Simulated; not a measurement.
Someone meant to run B3LYP/def2-SV(P) on Cl3Sb (SMILES [Cl][Sb]([Cl])[Cl]), singlet, geometry from GFN2-xTB (core potentials on Sb).

The input:
Input:
```yaml
crystal:
  periodic: [false, false, false]
  atoms:
    - {symbol: Sb, position_ang: [0.00915194, -0.00148268, 1.17028231]}
    - {symbol: Cl, position_ang: [-3.32629018, -1.82469430, -1.14665499]}
    - {symbol: Cl, position_ang: [0.06797708, 3.78736701, -1.16608901]}
    - {symbol: Cl, position_ang: [3.23085729, -1.95822469, -1.19810294]}
basis:
  gaussian:
    orbitals: def2-SV_P_.json
hamiltonian:
  xc: b3lyp
```
The basis file holds def2-SV(P) in the JSON format of the Basis Set Exchange.

It wrote (shortened):

```
Functional definition: B3LYP
817 factors; integrals over basis functions are off by at most 1.9e-4 eV
mean field evaluation 1: about -44066.0470 eV, gradient 4.6e1 eV
mean field evaluation 2: about -42938.2115 eV, gradient 2.3e2 eV
mean field evaluation 4: about -43990.0852 eV, gradient 9.6e1 eV
mean field evaluation 8: about -44088.8577 eV, gradient 2.8e-1 eV
mean field evaluation 16: about -44063.3907 eV, gradient 5.6e1 eV
mean field evaluation 32: about -44087.9007 eV, gradient 9.4e-2 eV
mean field evaluation 64: about -44088.8573 eV, gradient 1.9e-1 eV
mean field evaluation 96: about -44087.9159 eV, gradient 1.1e-4 eV
mean field -44088.86350257 eV, -1620.2358492144 hartree, gradient 2.3e-5 eV, S^2 0.000000; 2 other end points of the search recorded, 0 dependent functions left out
reference -44088.86380916 eV, -1620.2358604812 hartree; 37, 37 occupied and 43, 43 virtual orbitals, 817 factors
Total energy: -44088.86380916 eV, -1620.2358604812 hartree
```

### Question
Find the mistake and give the fix.

### Answer
Coordinates in bohr were typed under position_ang. The run ends without an error, but with the wrong result: -1620.23586 Eh against -1620.64732 Eh for the correct input (258.2 kcal/mol). Mend: convert them to ångström.
Input:
```diff
   atoms:
-    - {symbol: Sb, position_ang: [0.00915194, -0.00148268, 1.17028231]}
-    - {symbol: Cl, position_ang: [-3.32629018, -1.82469430, -1.14665499]}
-    - {symbol: Cl, position_ang: [0.06797708, 3.78736701, -1.16608901]}
-    - {symbol: Cl, position_ang: [3.23085729, -1.95822469, -1.19810294]}
+    - {symbol: Sb, position_ang: [0.00484300, -0.00078460, 0.61928673]}
+    - {symbol: Cl, position_ang: [-1.76019696, -0.96558664, -0.60678369]}
+    - {symbol: Cl, position_ang: [0.03597192, 2.00418831, -0.61706773]}
+    - {symbol: Cl, position_ang: [1.70969605, -1.03624788, -0.63400877]}
 basis:
```
